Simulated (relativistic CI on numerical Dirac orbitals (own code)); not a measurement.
**Cubic crystal-field splitting of Pa⁴⁺ by operator equivalents**

Problem. Pa⁴⁺ (5f) sits in a cubic field with the Wybourne parameters B⁴₀ = -1570 and B⁶₀ = 1490 cm⁻¹. Find the levels of its ground J multiplet, neglecting the mixing with the other J.

Working.
1. One f electron has the ground level ²F5/2 with g_J = 6/7 and the Stevens factor β = 2/315. Rank 6 cannot act within J = 5/2.
2. Stevens form: B₄ = β B⁴₀/8 = -1.2460 cm⁻¹, in H = B₄(O₄⁰ + 5O₄⁴).
3. The eigenvalues of O₄⁰ + 5O₄⁴ for J = 5/2 are −240 (Γ7 doublet) and +120 (Γ8 quartet): E(Γ7) = 299.0, E(Γ8) = -149.5 cm⁻¹.
4. Order and energies above the lowest: Γ8 0.0, Γ7 448.6 cm⁻¹. The Γ8 quartet has no single g value.

Check. Diagonalising spin-orbit coupling (free-ion gap 5501 cm⁻¹, from a Dirac-Coulomb-Breit calculation) and field together in all 14 states gives Γ8 0.0, Γ7 309.1 cm⁻¹. The other multiplet starts at 5362 cm⁻¹; the differences from the hand values come from J mixing and grow with the ratio of the field to that gap. Here they are large, so operator equivalents within one J are not enough.
